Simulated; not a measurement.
Nudged elastic band run: BBrClH4NO

Input file:

```yaml
crystal:
  periodic: [false, false, false]
  atoms:
    - { symbol: B, position_ang: [-0.17237, -0.29523, -0.142451] }
    - { symbol: O, position_ang: [-0.54643, 0.204475, 1.097406] }
    - { symbol: H, position_ang: [-1.375261, -0.18215, 1.430357] }
    - { symbol: "N", position_ang: [0.989319, 0.170842, -0.764754] }
    - { symbol: H, position_ang: [1.57744, 0.888065, -0.333895] }
    - { symbol: H, position_ang: [1.301743, -0.16513, -1.672901] }
    - { symbol: Cl, position_ang: [-1.207302, -1.5393, -0.916607] }
    - { symbol: Br, position_ang: [1.542197, 2.476147, 2.034152] }
    - { symbol: H, position_ang: [0.473063, 1.497981, 1.813493] }
basis:
  gaussian: { orbitals: def2-SVP }
hamiltonian:
  xc: pbe
  dispersion: d4
neb:
  order_check: false
  images: 9
  f_tol: 0.05
  max_iterations: 60
  final_atoms:
    - { symbol: B, position_ang: [0.15380416, 0.7781062, -0.46287196] }
    - { symbol: O, position_ang: [-0.13218367, -0.32489059, 2.22930559] }
    - { symbol: H, position_ang: [-0.98616957, -0.41210634, 1.763842] }
    - { symbol: "N", position_ang: [1.28994338, 0.09992277, -0.89157197] }
    - { symbol: H, position_ang: [1.24081757, -0.83723527, -1.29211806] }
    - { symbol: H, position_ang: [2.23221568, 0.4396037, -0.70119295] }
    - { symbol: Cl, position_ang: [-1.47532732, 0.12619464, -0.77696395] }
    - { symbol: Br, position_ang: [0.31949848, 2.54164384, 0.34932628] }
    - { symbol: H, position_ang: [-0.06019971, 0.64446105, 2.32704502] }
  initial_path:
    images:
      - { positions_ang: [[-0.17237, -0.29523, -0.142451], [-0.54643, 0.204475, 1.097406], [-1.375261, -0.18215, 1.430357], [0.989319, 0.170842, -0.764754], [1.57744, 0.888065, -0.333895], [1.301743, -0.16513, -1.672901], [-1.207302, -1.5393, -0.916607], [1.542197, 2.476147, 2.034152], [0.473063, 1.497981, 1.813493]] }
      - { positions_ang: [[-0.13490779, -0.23881611, -0.11369181], [-0.43907867, 0.16614491, 1.230121], [-1.28308389, -0.20423524, 1.56228668], [1.06490871, 0.14035824, -0.76287619], [1.63521998, 0.53291874, -0.46448707], [1.40000478, 0.05711864, -1.54659399], [-1.28221715, -1.24714476, -0.9233294], [1.24152077, 2.42448056, 1.76867881], [0.38003225, 1.42487502, 1.79469197]] }
      - { positions_ang: [[-0.09744558, -0.18240221, -0.08493261], [-0.33172733, 0.12781482, 1.36283599], [-1.19090678, -0.22632048, 1.69421635], [1.14049841, 0.10987448, -0.76099838], [1.69299997, 0.17777249, -0.59507913], [1.49826657, 0.27936727, -1.42028698], [-1.35713229, -0.95498953, -0.93005181], [0.94084454, 2.37281411, 1.50320563], [0.2870015, 1.35176905, 1.77589094]] }
      - { positions_ang: [[-0.05998336, -0.12598832, -0.05617342], [-0.224376, 0.08948473, 1.49555099], [-1.09872968, -0.24840572, 1.82614603], [1.21608812, 0.07939072, -0.75912057], [1.75077995, -0.17737377, -0.7256712], [1.59652835, 0.50161591, -1.29397997], [-1.43204744, -0.66283429, -0.93677421], [0.6401683, 2.32114767, 1.23773244], [0.19397076, 1.27866307, 1.75708991]] }
      - { positions_ang: [[-0.02252115, -0.06957443, -0.02741423], [-0.11702467, 0.05115465, 1.62826599], [-1.00655257, -0.27049097, 1.9580757], [1.29167782, 0.04890697, -0.75724275], [1.80855994, -0.53252002, -0.85626326], [1.69479013, 0.72386454, -1.16767296], [-1.50696259, -0.37067906, -0.94349661], [0.33949207, 2.26948123, 0.97225925], [0.10094001, 1.20555709, 1.73828888]] }
      - { positions_ang: [[0.01494106, -0.01316053, 0.00134497], [-0.00967333, 0.01282456, 1.76098098], [-0.91437546, -0.29257621, 2.09000538], [1.36726753, 0.01842321, -0.75536494], [1.86633992, -0.88766628, -0.98685533], [1.79305192, 0.94611318, -1.04136596], [-1.58187773, -0.07852382, -0.95021902], [0.03881584, 2.21781479, 0.70678607], [0.00790926, 1.13245111, 1.71948785]] }
      - { positions_ang: [[0.04271368, 0.14509281, -0.09149842], [-0.0341754, -0.05471847, 1.8546459], [-0.92873428, -0.31648223, 2.0247727], [1.3518027, 0.03472312, -0.78260635], [1.74123545, -0.87758008, -1.04790787], [1.88088467, 0.84481128, -0.97333135], [-1.56056765, -0.03758013, -0.915568], [0.09495237, 2.2825806, 0.63529411], [-0.00571253, 1.0348531, 1.84099928]] }
      - { positions_ang: [[0.0704863, 0.30334616, -0.1843418], [-0.05867747, -0.1222615, 1.94831082], [-0.94309311, -0.34038826, 1.95954003], [1.33633787, 0.05102303, -0.80984776], [1.61613098, -0.86749388, -1.10896042], [1.96871742, 0.74350939, -0.90529675], [-1.53925757, 0.00336356, -0.88091699], [0.15108889, 2.34734641, 0.56380215], [-0.01933433, 0.93725509, 1.96251072]] }
      - { positions_ang: [[0.09825892, 0.46159951, -0.27718519], [-0.08317953, -0.18980453, 2.04197575], [-0.95745193, -0.36429428, 1.89430735], [1.32087304, 0.06732294, -0.83708916], [1.49102651, -0.85740768, -1.17001297], [2.05655017, 0.64220749, -0.83726215], [-1.51794748, 0.04430725, -0.84626598], [0.20722542, 2.41211222, 0.49231019], [-0.03295612, 0.83965707, 2.08402215]] }
      - { positions_ang: [[0.12603154, 0.61985286, -0.37002857], [-0.1076816, -0.25734756, 2.13564067], [-0.97181075, -0.38820031, 1.82907468], [1.30540821, 0.08362286, -0.86433057], [1.36592204, -0.84732148, -1.23106551], [2.14438293, 0.5409056, -0.76922755], [-1.4966374, 0.08525095, -0.81161496], [0.26336195, 2.47687803, 0.42081824], [-0.04657791, 0.74205906, 2.20553359]] }
      - { positions_ang: [[0.15380416, 0.7781062, -0.46287196], [-0.13218367, -0.32489059, 2.22930559], [-0.98616957, -0.41210634, 1.763842], [1.28994338, 0.09992277, -0.89157197], [1.24081757, -0.83723527, -1.29211806], [2.23221568, 0.4396037, -0.70119295], [-1.47532732, 0.12619464, -0.77696395], [0.31949848, 2.54164384, 0.34932628], [-0.06019971, 0.64446105, 2.32704502]] }
```

Launched with:

```bash
$ dft run input.yaml --threads 4 --pin off --max-ram 5120MiB --backend cpu --events-out ev --progress --plain --runs-dir out
```

Output, in part (warnings, iteration lines, the closing report on the highest movable image, with atoms numbered from 0):

```
NEB end point (image 0): max|allowed force component| = 2.642e-2 eV/Å (the criterion of neb.relax_end_points is 1.000e-2)
NEB end point (image 10): max|allowed force component| = 1.693e-3 eV/Å (the criterion of neb.relax_end_points is 1.000e-2)
NEB iter   1: max|band force component| = 1.008e2 eV/Å  barrier→ = 19.1561 eV  barrier← = 18.5088 eV  Δτ_max = 0.2000 Å  (307 SCF iters)
NEB iter   2: max|band force component| = 3.616e1 eV/Å  barrier→ = 7.8173 eV  barrier← = 7.1699 eV  Δτ_max = 0.1972 Å  (303 SCF iters)
NEB iter   3: max|band force component| = 1.623e1 eV/Å  barrier→ = 3.7213 eV  barrier← = 3.0740 eV  Δτ_max = 0.2000 Å  (299 SCF iters)
NEB iter   4: max|band force component| = 6.451e0 eV/Å  barrier→ = 1.7016 eV  barrier← = 1.0543 eV  Δτ_max = 0.1999 Å  (302 SCF iters)
NEB iter   5: max|band force component| = 3.272e0 eV/Å  barrier→ = 1.2907 eV  barrier← = 0.6434 eV  Δτ_max = 0.1987 Å  (288 SCF iters)
NEB iter   6: max|band force component| = 1.986e0 eV/Å  barrier→ = 1.2032 eV  barrier← = 0.5558 eV  Δτ_max = 0.1997 Å  (282 SCF iters)
NEB iter   7: max|band force component| = 2.046e0 eV/Å  barrier→ = 1.0981 eV  barrier← = 0.4508 eV  Δτ_max = 0.1006 Å  (283 SCF iters)
NEB iter   8: max|band force component| = 1.285e0 eV/Å  barrier→ = 1.0404 eV  barrier← = 0.3931 eV  Δτ_max = 0.1040 Å  (257 SCF iters)
NEB iter   9: max|band force component| = 1.251e0 eV/Å  barrier→ = 0.9895 eV  barrier← = 0.3421 eV  Δτ_max = 0.0997 Å  (266 SCF iters)
NEB iter  10: max|band force component| = 7.777e-1 eV/Å  barrier→ = 0.9852 eV  barrier← = 0.3378 eV  Δτ_max = 0.0989 Å  (256 SCF iters)
NEB iter  11: max|band force component| = 1.038e0 eV/Å  barrier→ = 0.9789 eV  barrier← = 0.3316 eV  Δτ_max = 0.0499 Å  (253 SCF iters)
NEB iter  12: max|band force component| = 2.031e-1 eV/Å  barrier→ = 0.9703 eV  barrier← = 0.3230 eV  CI = image 7  Δτ_max = 0.0997 Å  (254 SCF iters)
NEB iter  13: max|band force component| = 1.748e-1 eV/Å  barrier→ = 0.9928 eV  barrier← = 0.3454 eV  CI = image 7  Δτ_max = 0.0994 Å  (255 SCF iters)
NEB iter  14: max|band force component| = 1.475e-1 eV/Å  barrier→ = 1.0083 eV  barrier← = 0.3610 eV  CI = image 7  Δτ_max = 0.0997 Å  (241 SCF iters)
NEB iter  15: max|band force component| = 1.645e-1 eV/Å  barrier→ = 1.0149 eV  barrier← = 0.3676 eV  CI = image 7  Δτ_max = 0.0502 Å  (241 SCF iters)
NEB iter  16: max|band force component| = 2.630e-1 eV/Å  barrier→ = 1.0145 eV  barrier← = 0.3672 eV  CI = image 7  Δτ_max = 0.0249 Å  (260 SCF iters)
NEB iter  17: max|band force component| = 7.934e-2 eV/Å  barrier→ = 1.0143 eV  barrier← = 0.3669 eV  CI = image 7  Δτ_max = 0.0195 Å  (257 SCF iters)
NEB iter  18: max|band force component| = 6.394e-2 eV/Å  barrier→ = 1.0142 eV  barrier← = 0.3668 eV  CI = image 7  Δτ_max = 0.0148 Å  (247 SCF iters)
NEB iter  19: max|band force component| = 5.172e-2 eV/Å  barrier→ = 1.0141 eV  barrier← = 0.3668 eV  CI = image 7  Δτ_max = 0.0222 Å  (214 SCF iters)
NEB iter  20: max|band force component| = 9.801e-2 eV/Å  barrier→ = 1.0141 eV  barrier← = 0.3667 eV  CI = image 7  Δτ_max = 0.0086 Å  (212 SCF iters)
NEB iter  21: max|band force component| = 2.984e-2 eV/Å  barrier→ = 1.0141 eV  barrier← = 0.3667 eV  CI = image 7  Δτ_max = 0.0000 Å  (464 SCF iters)
Total energy: -86814.53682430 eV, -3190.3753832865 hartree
Atom 0 at     0.148949     0.605810     0.026018 Å, force    -0.004141     0.001991    -0.000189 eV/Å
Atom 1 at     0.044974    -0.176282     1.479544 Å, force    -0.000897     0.001583     0.003708 eV/Å
Atom 2 at    -0.875467    -0.533232     1.442816 Å, force     0.000540    -0.000189    -0.000337 eV/Å
Atom 3 at     1.348019     0.149513    -0.619652 Å, force     0.007695    -0.001442    -0.006773 eV/Å
Atom 4 at     1.850536    -0.651577    -0.239878 Å, force    -0.003165     0.000690     0.003395 eV/Å
Atom 5 at     1.420790     0.213817    -1.634110 Å, force    -0.002370     0.001130     0.000863 eV/Å
Atom 6 at    -1.510063     0.255331    -0.752714 Å, force     0.002203     0.000231     0.000663 eV/Å
Atom 7 at     0.153103     2.564681     0.771606 Å, force     0.000044    -0.002090    -0.000223 eV/Å
Atom 8 at     0.001557     0.627638     2.071171 Å, force     0.000091    -0.001903    -0.001106 eV/Å
Dipole moment:     0.096010    -0.711086     0.401145 e Å
```

The run converged. The profile has 2 maxima (images 5, 7) with wells between them (image 6): this band takes more than one step, which may be the mechanism or a detour left from its start path. A vibrational analysis at the climbing image gives one clearly imaginary mode, 297i cm⁻¹: a first-order saddle point. The orbitals stay closed-shell, which can raise the energy where a bond breaks towards radicals; this wasn't checked here.

Final band (atoms are numbered from 1 in the order of the input):

```csv
image,path coordinate (Å),energy (kJ/mol),B1–O2 (Å),Br8–H9 (Å),B1–Br8 (Å)
0,0.00,0.0,1.39,1.47,3.92
1,0.74,1.0,1.39,1.47,3.88
2,1.47,3.5,1.39,1.46,3.82
3,2.21,6.3,1.39,1.46,3.69
4,2.94,14.3,1.40,1.47,3.29
5,3.68,88.1,1.49,1.72,2.60
6,4.42,83.6,1.68,2.38,2.10
7,5.15,97.8,1.65,2.34,2.10
8,6.02,87.6,1.68,2.51,2.03
9,6.88,76.3,1.93,2.59,2.01
10,7.75,62.5,2.92,2.77,1.95
```

Run time: 3.8 min on 4 threads of Arm Neoverse V1 (shared host), peak memory 0.18 GiB.
